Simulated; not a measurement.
`C=[CH][Ge]([F])([F])[F]` → 2 C• + 3 F• + Ge• + 3 H•  (atomization)

Calculated with an electronic-structure code (gas phase, PBE0-D4/def2-TZVP geometries, no zero-point term in ΔE). CCSD(T)/CBS adds triple-zeta CCSD(T) − MP2 to the extrapolated MP2 energy (def2 sets, frozen cores). This one scheme is used for every species, atoms too. Functionals use def2-TZVPP. B3LYP here is the variant with VWN-RPA as its local correlation; programs differ in this. HSE06 is defined as in plane-wave codes. No spin–orbit coupling; open shells (•) take unrestricted orbitals. Spin–orbit coupling would lower the free atoms: a little for C, F; clearly for Ge. For Ge outer-core shells are correlated without core-valence functions, so the limit isn't a true one: a few kJ/mol of doubt a bond, and 10 to 20 or more in all where bonds break to atoms. Scalar relativity is left out up to krypton. One conformer a species, not always the lowest.

| level | ΔE (kcal/mol) | difference from CCSD(T)/CBS |
| --- | --- | --- |
| LDA (SPW92) | 1011.3 | 136.2 |
| PBE-D4 | 893.2 | 18.1 |
| revPBE-D4 | 865.4 | -9.7 |
| BLYP-D4 | 870.3 | -4.8 |
| r2SCAN-D4 | 875.4 | 0.3 |
| B97M-V | 874.5 | -0.6 |
| PBE0-D4 | 868.5 | -6.6 |
| B3LYP-D4 | 864.8 | -10.3 |
| r2SCANh-D4 | 866.2 | -8.9 |
| r2SCAN0-D4 | 853.1 | -22.0 |
| HSE06-D4 | 869.1 | -6.0 |
| CAM-B3LYP-D4 | 873.6 | -1.5 |
| ωB97M-V | 870.1 | -5.0 |
| B2PLYP | 863.9 | -11.2 |
| PBE-QIDH | 867.0 | -8.1 |
| PBE | 888.8 | 13.7 |
| revPBE | 852.4 | -22.7 |
| BLYP | 860.7 | -14.4 |
| r2SCAN | 874.3 | -0.8 |
| PBE0 | 864.9 | -10.2 |
| B3LYP | 857.7 | -17.4 |
| r2SCANh | 865.1 | -10.0 |
| r2SCAN0 | 851.9 | -23.2 |
| HSE06 | 865.7 | -9.4 |
| BHLYP | 826.4 | -48.7 |
| CAM-B3LYP | 869.8 | -5.3 |
| LC-ωPBE | 871.9 | -3.2 |
| MP2/def2-SVP | 851.8 | -23.3 |
| CCSD/def2-SVP | 814.4 | -60.7 |
| CCSD(T)/def2-SVP | 824.5 | -50.6 |
| HF/def2-TZVPP | 631.5 | -243.6 |
| MP2/def2-TZVPP | 884.5 | 9.4 |
| CCSD/def2-TZVPP | 838.7 | -36.4 |
| CCSD(T)/def2-TZVPP | 854.8 | -20.3 |
| HF/def2-QZVPP | 633.5 | -241.6 |
| MP2/def2-QZVPP | 896.8 | 21.7 |
| SCS-MP2/def2-QZVPP | 882.6 | 7.5 |
| HF/CBS(def2) | 633.8 | -241.3 |
| MP2/CBS(def2) | 904.8 | 29.7 |
| CCSD/CBS(def2) | 859.0 | -16.1 |
| CCSD(T)/CBS | 875.1 | 0 |

Largest T1 diagnostic among the species: 0.013.

At CCSD(T), def2-SVP lies −50.6 kcal/mol from the extrapolated value and def2-TZVPP −20.3 kcal/mol: correlation converges slowly with the basis, and small sets miss more of it in the bonded molecule than in its fragments. In def2-TZVPP, CCSD(T) changes the Hartree–Fock value by +223.4 kcal/mol (the triples alone add +16.1 kcal/mol) and MP2 changes it by +253.0 kcal/mol; breaking electron pairs costs correlation energy, which Hartree–Fock lacks. Leaving LDA and LC-ωPBE aside and taking each functional with its dispersion term where it has one, the values, not all of them listed here, spread over 61.3 kcal/mol, from BHLYP-D4 to PBE-D4. LDA lies +122.5 kcal/mol from PBE without D4, its usual overbinding.

For atomizations the MP2-based limit and the directly extrapolated one differ by several kJ/mol either way, and by 10 to 25 for some Ge, Se and Sn compounds, so smaller differences from it don't rank the levels.

Wall times of runs on species here (9 atoms): BLYP-D4/def2-TZVPP single point, 1.4 s; PBE0-D4/def2-TZVPP single point, 2.2 s; r2SCAN-D4/def2-TZVPP single point, 3 s; r2SCANh-D4/def2-TZVPP single point, 4.2 s; MP2/def2-QZVPP single point, 20 s; CCSD(T)/def2-TZVPP single point, 3 min. They ran on 4 threads of Intel Xeon Platinum 8488C. The hosts were shared, so the times are rough. The program was a development build.
